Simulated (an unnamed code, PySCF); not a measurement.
Stretching the B1–H2 bond in BH5O (SMILES B.O) (multiplicity 1 held, fragments rigid). Energies count from the point at 1.199 Å.
Geometry at that point (charge 0, multiplicity 1):
| atom | x (Å) | y (Å) | z (Å) |
|---|---|---|---|
| B | 0.8751 | 0.0707 | 0.3783 |
| H | 1.2551 | -1.0667 | 0.3823 |
| H | 1.3918 | 0.7923 | -0.4363 |
| H | 0.6617 | 0.5639 | 1.4504 |
| O | -0.7315 | -0.1139 | -0.2325 |
| H | -0.6894 | -0.4888 | -1.1221 |
| H | -1.1429 | 0.7573 | -0.3059 |

R- and RO- levels are restricted; in cc, def2 and unpolarised 6-31G sets they are followed outwards from rest. U- levels take the lowest unrestricted solution at each point, which mixes spins at long bonds. Active spaces are followed from a long bond inwards. Left out are points that failed, MP2 points in a non-variational dive below the minimum, coupled-cluster points behind a sign of a changed root (a jump of the amplitudes, or a one-step jump against full CI or MRCI), small-basis points behind a change of solution, and semi-empirical points at long bonds. Curves can end on different states.

Frozen-core correlation. Rows in 6-31G* carry no dispersion term and start afresh at each structure (6-31G* with six Cartesian d functions).

Run with the unnamed code (Gaussian basis) for Hartree–Fock, density functionals and correlated methods; PySCF for 6-31G* rows. Each number belongs to the level named beside it.

Energies in eV.

| R (Å) | U-PBE/cc-pVTZ | R-BP86/6-31G* | R-wB97X-V/cc-pVTZ | U-wB97X-V/cc-pVTZ | FIC-MRCISD+Q on CASSCF(2,2)/cc-pVTZ |
|---|---|---|---|---|---|
| 0.959 | 1.05 | 1.12 | 1.04 | 1.04 | 1.02 |
| 1.079 | 0.22 | 0.25 | 0.22 | 0.22 | 0.21 |
| 1.199 | 0.00 | 0.00 | 0.00 | 0.00 | 0.00 |
| 1.319 | 0.11 | 0.10 | 0.12 | 0.12 | 0.13 |
| 1.439 | 0.39 | 0.38 | 0.43 | 0.43 | 0.44 |
| 1.619 | 0.97 | 0.96 | 1.05 | 1.05 | 1.04 |
| 1.799 | 1.59 | 1.59 | 1.72 | 1.72 | 1.68 |
| 2.099 | 2.55 | 2.57 | 2.79 | 2.79 | 2.65 |
| 2.398 | 3.35 | 3.39 | 3.72 | 3.72 | 3.42 |
| 2.758 | 4.02 | 4.16 | 4.64 | 4.36 | 4.06 |
| 3.238 | 4.40 | left out | 5.59 | 4.70 | 4.51 |
| 3.838 | 4.56 | left out | 6.45 | 4.81 | 4.70 |

Doubts at one or more of the structures used: a spin-contaminated determinant (U-PBE/cc-pVTZ, U-wB97X-V/cc-pVTZ); a restricted determinant that unrestricted orbitals would lower (R-BP86/6-31G*, R-wB97X-V/cc-pVTZ).

The unnamed code is a quantum-chemistry and plane-wave program.
